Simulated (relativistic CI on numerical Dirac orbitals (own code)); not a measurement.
Calculated at this level of theory: Dirac-Coulomb-Breit CI, orbitals from a KLI potential per configuration, a model potential for QED, unscaled Slater integrals (own radial code, finite nucleus).

CI space (outside the closed core [Ar] 3d10): 4s²4p⁶4d⁷, 4s²4p⁶4d⁶4f, 4s²4p⁵4d⁸, 4s²4p⁵4d⁷4f, 4s4p⁶4d⁸, 4s4p⁶4d⁷4f, 4s²4p⁶4d⁶5s, 4s²4p⁶4d⁵4f5s, 4s²4p⁶4d⁶5p, 4s²4p⁵4d⁷5s, 4s²4p⁶4d⁶5f, 4s²4p⁶4d⁵5s5p, 4p⁶4d⁸4f, 4s²4p⁶4d⁶6s, 4s4p⁶4d⁷5s, 4p⁶4d⁹, 4p⁵4d¹⁰, 4p⁵4d⁹4f, 4s²4p⁶4d⁵5s², 4s²4p⁶4d⁴4f5s², 4s²4p⁵4d⁵4f5s², 4s4p⁶4d⁵4f5s², 4p⁶4d⁸5s, 4p⁵4d⁹5s, 4p⁵4d⁸4f5s, 4p⁶4d⁷5s², 4p⁶4d⁶4f5s², 4p⁵4d⁸5s², 4p⁵4d⁷4f5s². Double excitations out of closed p, d and f shells are left out; levels of such configurations are missing from the list, as are those of other unlisted configurations, and high levels can miss mixing partners.

At this charge energies of transitions that change n are usually good to better than 1 %, and those within a shell (Δn = 0) to a few per cent.

Outline of the computed level scheme of Rg LXIX. Lowest level of each configuration: 4s²4p⁶4d⁷ ⁴F9/2 at 0.000 eV; 4s²4p⁶4d⁶4f ⁴G°9/2 at 369.234 eV.

Some strong electric-dipole decays among the lowest 45 levels: 4s²4p⁶4d⁶4f ⁴G°11/2 → 4s²4p⁶4d⁷ ⁴F9/2 (1.3e+12 s⁻¹); 4s²4p⁶4d⁶4f ²F°7/2 → 4s²4p⁶4d⁷ ²D5/2 (7.3e+11 s⁻¹); 4s²4p⁶4d⁶4f ²D°3/2 → 4s²4p⁶4d⁷ ²P3/2 (6.7e+11 s⁻¹); 4s²4p⁶4d⁶4f ²F°5/2 → 4s²4p⁶4d⁷ ²D5/2 (4.8e+11 s⁻¹); 4s²4p⁶4d⁶4f ²D°5/2 → 4s²4p⁶4d⁷ ²P3/2 (3.5e+11 s⁻¹); 4s²4p⁶4d⁶4f ⁴F°9/2 → 4s²4p⁶4d⁷ ⁴F9/2 (2.9e+11 s⁻¹); 4s²4p⁶4d⁶4f ²D°3/2 → 4s²4p⁶4d⁷ ²D5/2 (2.6e+11 s⁻¹); 4s²4p⁶4d⁶4f ²F°5/2 → 4s²4p⁶4d⁷ ²P3/2 (2.5e+11 s⁻¹).

LS names give the leading component of a level, which can be under half, so a name can repeat, a term be missing and a line seem to break the LS rules.

The calculation behind this took 17 s of wall time on one thread of Intel Xeon Platinum 8259CL (Skylake/Cascade Lake). The host was shared, so the time is rough.
